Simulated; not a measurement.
Relaxation of BFH₆N₂Si (11 atoms, charge 0, multiplicity 1), to a largest force component of 0.015 eV/Å in at most 40 steps.

All numbers below come from RKS r2SCAN-D4/def2-mTZVP.

```xyz
11
Properties=species:S:1:pos:R:3:forces:R:3
B -0.604 0.872 -1.450 0.82 1.51 -0.69
N 0.703 0.481 -0.928 -0.51 2.11 1.27
Si 0.454 -0.068 0.751 1.03 0.22 0.24
N -0.469 -1.522 0.795 -0.62 0.37 2.54
F -0.230 1.144 1.665 0.50 -1.39 -0.92
H -0.837 2.056 -1.782 0.47 -0.98 0.13
H -1.485 0.123 -1.615 -0.29 -0.65 0.30
H 1.349 1.352 -0.896 -1.16 -1.85 -0.11
H 1.805 -0.374 1.382 -0.45 0.66 -0.23
H -0.577 -1.851 1.815 0.04 0.53 -2.12
H -0.045 -2.270 0.283 0.16 -0.54 -0.41
```

Task: Where does it end, and by what steps?

Result: It did not converge within its limit. The force dipped under the threshold on the way, but the program's further checks kept it going. After 39 steps the energy has fallen by 1.048 eV; H11 moved furthest, 1.03 Å.

```csv
step,energy less start (eV),largest force component (eV/Å),accepted
0,0.0000,2.541,yes
2,-0.7587,0.851,yes
4,-1.0053,0.173,yes
6,-1.0317,0.103,yes
8,-1.0391,0.182,yes
10,-1.0412,0.030,yes
12,-1.0422,0.020,yes
14,-1.0399,0.350,no
16,-1.0443,0.042,yes
18,-1.0449,0.138,yes
20,-1.0457,0.029,yes
22,-1.0462,0.040,yes
24,-1.0465,0.058,yes
26,-1.0469,0.098,yes
28,-1.0475,0.027,yes
30,-1.0476,0.096,no
32,-1.0477,0.007,yes
34,-1.0478,0.030,yes
36,-1.0480,0.005,yes
38,-1.0481,0.017,yes
39,-1.0481,0.083,no
```

```xyz
11
Properties=species:S:1:pos:R:3
B -0.578 0.797 -1.516
N 0.471 0.815 -0.582
Si 0.563 -0.031 0.938
N -0.192 -1.543 0.757
F -0.124 0.855 2.098
H -0.509 1.465 -2.504
H -1.531 0.102 -1.308
H 1.254 1.427 -0.793
H 1.974 -0.132 1.359
H -0.410 -2.116 1.561
H -0.854 -1.697 0.010
```

Time of the run: 2.7 min on 2 threads of Arm Neoverse V1, on a shared host, peak memory 0.17 GiB.
